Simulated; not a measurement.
Isomers of CH₆OSiZn, relaxed with PBE0-D4/def2-TZVP; electronic energies, one conformer each and not always the lowest. Functionals use def2-TZVPP; CBS adds triple-zeta CCSD(T) − MP2 to the MP2 limit of def2-TZVPP and def2-QZVPP.

Scalar relativity is left out up to krypton.

Order them by energy at frozen-core CCSD(T)/CBS, lowest first. (Estimate.)
A. `C[SiH2][O][ZnH]`
B. `[SiH3]O[CH2][ZnH]`
C. `[SiH3]C[O][ZnH]`

A (0.0 kcal/mol), B (51.9 kcal/mol), C (57.6 kcal/mol).

How do PBE-D4, HF/CBS(def2), PBE0-D4, B2PLYP place them (kcal/mol, against `C[SiH2][O][ZnH]`)? (An estimate is asked.)

Computed: 
```
             isomer  PBE-D4  HF/CBS(def2)  PBE0-D4  B2PLYP
  `[SiH3]C[O][ZnH]`    51.2          61.6     54.2    57.5
`[SiH3]O[CH2][ZnH]`    47.6          53.2     49.3    50.9
```

Wall times of runs on species here: PBE0-D4/def2-TZVP vibrational analysis (2 runs), 2.2 to 2.3 min each. They ran on 2 to 4 threads of AMD EPYC 7R13 (where recorded), plus one NVIDIA H100 GPU for one of the runs. Some shared hosts and GPUs; development build.
